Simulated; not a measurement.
Species: Cm XLV. Configuration: [Kr] 4d10 4f6 (the NIST ground configuration).

All-electron calculation, non-relativistic Kohn-Sham, TPSS, spin-polarised, spherical densities, point nucleus; open shells are filled with parallel spins first (spin-orbit coupling, left out, can overturn this in heavy ions); meta-GGA in the generalised Kohn-Sham scheme; relativity is left out, which matters for an element this heavy. Program: a radial shooting solver on a logarithmic mesh with Libxc functionals.

Energy parts (Ry):
total: -54456.6223
kinetic: 54450.2059
electron-nucleus: -121768.8508
Hartree: 13644.7694
exchange-correlation: -782.7468

Orbitals (lengths in bohr, moments of r in powers of bohr; r(90%) holds 90 % of the orbital's charge):
orbital  occ.  eigenvalue (Ry)  <1/r>  r(90%)
1s down     1        -8205.110  95.46  0.0280
1s up       1        -8205.108  95.46  0.0280
2s up       1        -1546.133  22.68   0.101
2s down     1        -1546.100  22.68   0.101
2p up       3        -1501.995  22.72  0.0893
2p down     3        -1501.974  22.72  0.0893
3s up       1        -492.7010  9.024   0.236
3s down     1        -491.7614  9.038   0.235
3p up       3        -471.2694  8.985   0.228
3p down     3        -470.4199  8.998   0.228
3d up       5        -431.5338  8.925   0.204
3d down     5        -430.9192  8.937   0.204
4s up       1        -212.5020  4.355   0.463
4s down     1        -211.6452  4.342   0.464
4p up       3        -202.4444  4.296   0.463
4p down     3        -201.5552  4.282   0.464
4d up       5        -184.0552  4.185   0.458
4d down     5        -183.0696  4.169   0.459
4f up       6        -159.8029  4.013   0.430
4f down     0        -158.5643  4.002   0.432

The highest occupied level is 4f up at -2174.2 eV. Virial ratio -V/T = 2.00012. Summed over all electrons, <r^2> = 3.114 bohr^2, which gives a Langevin (diamagnetic) susceptibility term of -2.47 x 10^-6 cm^3/mol. The density falls to 0.001 e/bohr^3 at r = 0.93 bohr. Spin moment in Bohr magnetons: 6. For comparison, the ionisation energy in NIST's Atomic Spectra Database is 2160 eV (theoretical). In exact Kohn-Sham theory the highest level is minus the ionisation energy, but local and semilocal functionals leave it too shallow, through self-interaction and a potential that decays too fast; potentials with the right tail come closer.

The calculation behind this took 0.13 s of wall time on one thread (processor not recorded).
